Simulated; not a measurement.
Ionisation ladder of iodine, from I44+ to I52+. Each ion is in the ground configuration listed by NIST, and IE = E(next ion) - E(this ion), with E = 0 for the bare nucleus. All-electron calculation, scalar-relativistic Kohn-Sham, PBE, spin-polarised, spherical densities, finite nucleus; open shells are filled with parallel spins first (spin-orbit coupling, left out, can overturn this in heavy ions); Fermi nuclear charge, rms radius 4.75 fm. Program: a radial shooting solver on a logarithmic mesh with Libxc functionals.

species  configuration  E (hartree)  IE, Delta-SCF (eV)  -e(HOMO) (eV)     HOMO  <r> HOMO (bohr)  IE, NIST (eV)    kind  error (eV)
I44+      [He] 2s2 2p5  -5071.15053              7664.5         7556.1  2p down           0.0994           7563  theory      +101.5
I45+      [He] 2s2 2p4  -4789.48521              7883.2         7776.8  2p down           0.0986           7811  theory       +72.2
I46+      [He] 2s2 2p3  -4499.78188              8181.1         8067.1    2p up           0.0975           8044  theory      +137.1
I47+      [He] 2s2 2p2  -4199.13344              8412.1         8298.7    2p up           0.0967           8601  theory      -188.9
I48+      [He] 2s2 2p1  -3889.99592              8639.6         8528.4    2p up           0.0960           8867  theory      -227.4
I49+          [He] 2s2  -3572.49658              9214.9         9129.4       2s            0.111           9196  theory       +18.9
I50+          [He] 2s1  -3233.85415              9437.6         9350.9    2s up            0.110         9421.1  theory       +16.5
I51+              [He]  -2887.02977               38804          38459       1s           0.0271        38717.0  theory       +87.3
I52+               1s1  -1460.99804               39756          39406    1s up           0.0269        39721.5  theory       +34.2

Reference values: NIST Atomic Spectra Database (exp. = measured, semi-emp. = semi-empirical, theory = theoretical value adopted there). The ionisation energy per charge of the ion left behind rises most, in proportion, at I51+ ([He]), from 185.05 to 746.24 eV. Open shells are spherical and high-spin; term and fine-structure splittings are not resolved. Spin-orbit splitting is averaged out at the scalar-relativistic level.

Time and hardware: 9 timed runs behind this needed 0.04 to 0.09 s of wall time each (median 0.07 s), on one thread (processor not recorded).
